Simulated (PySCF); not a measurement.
# `C#CC1=C(F)C(=O)CC[C@H]1F`: 4 charge schemes on one density

Compound: C8H6F2O.
Geometry (GFN2-xTB, Å), atoms numbered from 1 in this order:
```xyz
17
C8H6F2O angstrom
C      3.4281   -0.9224   -0.3232
C      2.2950   -0.5351   -0.2167
C      0.9613   -0.1022   -0.1016
C      0.6388    1.1933    0.0851
F      1.6090    2.1117    0.2088
C     -0.7399    1.7184    0.1947
O     -0.9709    2.8870    0.3879
C     -1.8194    0.6750    0.0136
C     -1.3907   -0.7063    0.4987
C     -0.1263   -1.1431   -0.2286
F     -0.4157   -1.3203   -1.5737
H      4.4214   -1.2473   -0.4175
H     -2.7237    1.0138    0.5204
H     -2.0373    0.6275   -1.0583
H     -2.1835   -1.4308    0.3056
H     -1.1890   -0.6897    1.5710
H      0.2357   -2.1174    0.1237
```

Density: PBE0/pcSseg-1 (PySCF); schemes: Mulliken, IAO, Hirshfeld and ESP-fitted. The structure is a single GFN2-xTB conformer in the gas phase; no vibrational or solvent corrections.

Q: Tabulate the Mulliken, IAO, Hirshfeld and ESP-fitted charges.

A: In e:

```tsv
atom	environment	Mulliken	IAO	Hirshfeld	ESP-fitted
C1	terminal alkyne carbon	-0.316	-0.190	-0.074	-0.385
C2	alkyne carbon	+0.495	-0.025	-0.046	+0.081
C3	fully substituted alkene carbon	-0.501	-0.058	-0.008	-0.156
C4	vinylic C–F carbon	+0.415	+0.261	+0.094	+0.222
F5	vinyl fluorine	-0.241	-0.237	-0.060	-0.155
C6	ketone carbonyl carbon	+0.203	+0.350	+0.146	+0.479
O7	ketone oxygen	-0.331	-0.382	-0.224	-0.461
C8	sp3 carbon next to a carbonyl	-0.223	-0.320	-0.077	-0.146
C9	ring CH2 carbon	-0.202	-0.276	-0.074	-0.190
C10	sp3 C–F carbon	+0.244	+0.182	+0.070	+0.139
F11	alkyl fluorine	-0.326	-0.326	-0.113	-0.210
H12	alkyne hydrogen	+0.057	+0.212	+0.103	+0.313
H13	methylene hydrogen	+0.152	+0.169	+0.057	+0.085
H14	methylene hydrogen	+0.172	+0.175	+0.054	+0.089
H15	methylene hydrogen	+0.140	+0.158	+0.053	+0.107
H16	methylene hydrogen	+0.140	+0.151	+0.048	+0.077
H17	methine hydrogen	+0.121	+0.157	+0.052	+0.110
```

Mean size of the charges over all atoms: Mulliken 0.252 e, IAO 0.214 e, ESP-fitted 0.200 e, Hirshfeld 0.080 e. Each set sums to the total charge, 0, to within 0.001 e. The Mulliken scheme gives each basis function's population to the atom it is centred on and halves the overlap population of two atoms between them.

Lowest charge. The schemes don't all agree: Mulliken C3 (-0.501); IAO O7 (-0.382); Hirshfeld O7 (-0.224); ESP-fitted O7 (-0.461).

Highest charge. The schemes don't all agree: Mulliken C2 (+0.495); IAO C6 (+0.350); Hirshfeld C6 (+0.146); ESP-fitted C6 (+0.479).

Q: Sum the charges by element, for elements with more than one atom.

A: 
```
element  atoms  Mulliken     IAO  Hirshfeld  ESP-fitted
      C      8    +0.117  -0.076     +0.030      +0.045
      F      2    -0.567  -0.564     -0.172      -0.365
      H      6    +0.781  +1.022     +0.366      +0.781
```

Q: How many electrons does the IAO scheme count on C3?

A: Z − q = 6 − (-0.058) = 6.058.

Cost: the PBE0/pcSseg-1 NMR shielding run behind this (17 atoms in its input) took 76 s on one thread (processor not recorded).
